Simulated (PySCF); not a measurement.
**Removing the step error of a finite difference**

System: H3AlF3N (SMILES N.[F][Al]([F])[F]), singlet, geometry from GFN2-xTB (such geometries of metal compounds can be far from the true shape). Level: PySCF with PBE/6-31G*, polarisability. Sums are taken with unrounded values, so a last digit can differ.

Second differences of the energy in a field along z gave a polarisability along z of 25.880 bohr³ at step 0.005 and 27.164 bohr³ at step 0.05 (atomic units).

**Question.** Extrapolate to zero step.

**Answer.** The leading error of a symmetric difference goes as h², so A(h) = A0 + c h². Then c = (27.164 - (25.880))/(0.05² - 0.005²) = 519 (atomic units) and A0 = 25.880 - c × 0.005² = 25.867 bohr³. The analytic value from the same program and level is 25.870 bohr³: the smaller step missed it by 0.010, the extrapolation by -0.003.
